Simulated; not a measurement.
Consider the substitution at a C–Zn bond: `[CH3][Zn][CH2]C=O` + H₂S → `O=CCS` + `[CH3][ZnH]`.

Computed with an electronic-structure code on PBE0-D4/def2-TZVP structures; ΔE is electronic, products minus reactants. CCSD(T)/CBS is the MP2 limit (def2-TZVPP, def2-QZVPP) plus CCSD(T) − MP2 in def2-TZVPP, frozen cores. This one scheme is used for every species. Functionals use def2-TZVPP. B3LYP here is the variant with VWN-RPA as its local correlation; programs differ in this. Scalar relativity is left out up to krypton. One conformer a species, not always the lowest.

```tsv
level	ΔE (kcal/mol)	difference from CCSD(T)/CBS
PBE-D4	14.2	-1.3
r2SCAN-D4	15.1	-0.4
PBE0-D4	14.4	-1.1
B3LYP-D4	14.7	-0.8
ωB97X-V	13.7	-1.8
ωB97M-V	14.1	-1.4
B2PLYP	15.5	0.0
PBE	14.6	-0.9
r2SCAN	15.1	-0.4
PBE0	14.7	-0.8
B3LYP	15.3	-0.2
HF/def2-TZVPP	14.4	-1.1
MP2/def2-TZVPP	16.3	0.8
SCS-MP2/def2-TZVPP	15.4	-0.1
CCSD/def2-TZVPP	15.4	-0.1
CCSD(T)/def2-TZVPP	15.3	-0.2
HF/def2-QZVPP	14.6	-0.9
MP2/def2-QZVPP	16.5	1.0
SCS-MP2/def2-QZVPP	15.6	0.1
HF/CBS(def2)	14.6	-0.9
MP2/CBS(def2)	16.5	1.0
CCSD/CBS(def2)	15.5	0.0
CCSD(T)/CBS	15.5	0
```

Largest T1 diagnostic among the species: 0.015.

In def2-TZVPP, CCSD(T) changes the Hartree–Fock value by +0.9 kcal/mol (the triples alone add −0.0 kcal/mol) and MP2 changes it by +1.9 kcal/mol.

CCSD(T)/CBS has its own doubt, a few kJ/mol, so smaller differences from it don't rank the levels.

Wall-clock times of runs on species here (3 to 11 atoms): PBE-D4/def2-TZVPP single point (4 runs), 0.2 to 1.9 s each on 2 to 4 threads, plus one NVIDIA H100 GPU for one of the runs; PBE0-D4/def2-TZVP vibrational analysis (3 runs), 2.9 to 55 s each on 2 to 4 threads. They ran on various AMD EPYC, Arm Neoverse and Intel Xeon processors (where recorded). Some hosts and some GPUs were shared, and the program was a development build.
